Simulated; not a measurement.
A set of 12 reactions (redistribution), with CCSD(T)/CBS values in kJ/mol:

```
                                                                                                                                                                                                                                           reaction      ΔE
                                                                                                                                  `O[Si](O)(O)[O][Sn]([Cl])([Cl])[Cl]` + `CC[N](C)[AlH2]` → `CC[N](C)[Sn]([Cl])([Cl])[Cl]` + `O[Si](O)(O)[O][AlH2]`   -43.9
                                                                                                                                                                                       `CCB(O)OC` + `[OH][AlH][OH]` → `CCBO` + `C[O][Al]([OH])[OH]`     9.6
                                                                                                                    `CB(O)Br` + `FC(F)(F)C1=CC(C(F)(F)F)=[O+][Al-]([F])([F])[O]1` → `C[B-]1(O)OC(C(F)(F)F)=CC(C(F)(F)F)=[O+]1` + `[F][Al]([F])[Br]`    92.4
                                                                                                                                                                                     `O[BH][GeH3]` + `CO[SiH2]B(O)F` → `CO[SiH2][GeH3]` + `OBB(O)F`   -14.6
                                                                                                                                                                                                `FC[Se][SiH3]` + `CBSCC` → `CB[Se]CF` + `CCS[SiH3]`    11.4
                                                                                                                                                                 `F[SiH2]C[SiH2]F` + `[OH][SnH]([OH])[Cl]` → `[OH][SnH]([Cl])[SiH2]F` + `OC[SiH2]F`   147.0
                                                                                                                                                                                           `F[SiH2]F` + `C[B](F)[GeH3]` → `F[SiH](F)[GeH3]` + `CBF`   -16.5
                                                                                                                                                               `[SiH3][N]([SiH3])[Mg][Cl]` + `N=C[SeH]` → `[MgH][N]([SiH3])[SiH3]` + `N=C(Cl)[SeH]`   250.0
                                                                                                                                                                              `[CH3][Ge][NH2]` + `[OH][Cd][Cl]` → `[NH2][Ge][Cl]` + `[CH3][Cd][OH]`   -13.4
`[CH3][In]([Cl])[I]` + `C[O][Ti]12345678([F])([C@@H]9[C@H]1[C@H]2[C@@]3(C)[C@@H]94)[C@@H]1[C@H]5[C@H]6[C@@]7(C)[C@@H]18` → `[CH3][In]([F])[I]` + `C[O][Ti]12345678([Cl])([C@@H]9[C@H]1[C@H]2[C@@]3(C)[C@@H]94)[C@@H]1[C@H]5[C@H]6[C@@]7(C)[C@@H]18`    42.0
                                                                                                                                                                        `[F][Sn]([F])([F])[Cl]` + `FB1CB1Cl` → `[F][Sn]([F])([Cl])[Cl]` + `FB1CB1F`   -68.1
                                                                                                                                                                `O[SiH2]/C=C/[SeH]` + `N[SiH2][SiH](O)F` → `N[SiH2][SeH]` + `O[SiH2]/C=C\[SiH](O)F`  -139.0
```

Gas-phase electronic energies from the program, PBE0-D4/def2-TZVP geometries. CCSD(T)/CBS adds triple-zeta CCSD(T) − MP2 to the extrapolated MP2 energy (def2 sets, frozen cores). This one scheme is used for every species. Double bonds are as drawn, so ΔE can hold a change between cis and trans. Functionals use def2-TZVPP. B3LYP here is the variant with VWN-RPA as its local correlation; programs differ in this. def2 core potentials past Kr. For Br, Cd, Ge, I, In, Mg, Se, Sn, Ti outer-core shells are correlated without core-valence functions, which leaves a few kJ/mol of doubt a bond. Scalar relativity is left out up to krypton. One conformer a species, not always the lowest.

Problem. Give the mean, mean absolute and largest difference (level minus CCSD(T)/CBS, kJ/mol) for: PBE-D4, ωB97M-V, B2PLYP, PBE, PBE0, B3LYP, HF/def2-TZVPP, MP2/def2-TZVPP, CCSD/def2-TZVPP, MP2/def2-QZVPP, SCS-MP2/def2-QZVPP, HF/CBS(def2), MP2/CBS(def2), CCSD/CBS(def2). (Best estimate.)

Solution. The program gave:
| level | mean | mean absolute | largest |
| --- | --- | --- | --- |
| PBE-D4 | -2.1 | 10.8 | -27.2 |
| ωB97M-V | -0.3 | 4.9 | 13.3 |
| B2PLYP | -0.1 | 4.4 | -10.5 |
| PBE | -0.5 | 11.7 | -26.9 |
| PBE0 | 0.5 | 8.1 | -20.0 |
| B3LYP | 0.9 | 9.0 | 22.5 |
| HF/def2-TZVPP | 5.9 | 12.9 | 35.7 |
| MP2/def2-TZVPP | -2.8 | 5.4 | -16.4 |
| CCSD/def2-TZVPP | 1.3 | 3.0 | 16.7 |
| MP2/def2-QZVPP | -2.6 | 5.2 | -21.0 |
| SCS-MP2/def2-QZVPP | -0.9 | 3.3 | -11.4 |
| HF/CBS(def2) | 6.5 | 13.1 | 33.2 |
| MP2/CBS(def2) | -2.7 | 5.6 | -23.0 |
| CCSD/CBS(def2) | 1.4 | 3.1 | 10.1 |

The largest T1 diagnostic in the set is 0.018, for `C[O][Ti]12345678([Cl])([C@@H]9[C@H]1[C@H]2[C@@]3(C)[C@@H]94)[C@@H]1[C@H]5[C@H]6[C@@]7(C)[C@@H]18` (customary mark 0.02).

CCSD(T)/CBS is a level of theory with its own doubt, and the functionals carry their triple-zeta basis error, so these figures describe this set and don't rank the functionals.

Wall times of runs on species here (4 to 33 atoms): PBE-D4/def2-TZVPP single point (48 runs), 0.45 to 13 s each on 2 to 11 threads, plus one NVIDIA H100 GPU for 8 of the runs; B97M-V/def2-TZVPP single point (39 runs), 1.1 to 17 s each on 2 to 11 threads, plus one NVIDIA H100 GPU for 6 of the runs; wB97M-V/def2-TZVPP single point (48 runs), 1.4 to 26 s each on 2 to 11 threads, plus one NVIDIA H100 GPU for 8 of the runs; MP2/def2-QZVPP single point (43 runs), 5 to 64 s each on 2 to 11 threads, plus one NVIDIA H100 GPU for 8 of the runs; PBE0-D4/def2-TZVP relaxation (48 runs), 2.6 s to 3.8 min each on 2 to 11 threads, plus one NVIDIA H100 GPU for 8 of the runs; PBE0-D4/def2-TZVP vibrational analysis (35 runs), 4.1 s to 6.6 min each on 2 to 5 threads, plus one NVIDIA H100 GPU for 2 of the runs. They ran on various AMD EPYC, Arm Neoverse and Intel Xeon processors (where recorded). Some hosts and some GPUs were shared with other jobs. The program was a development build.
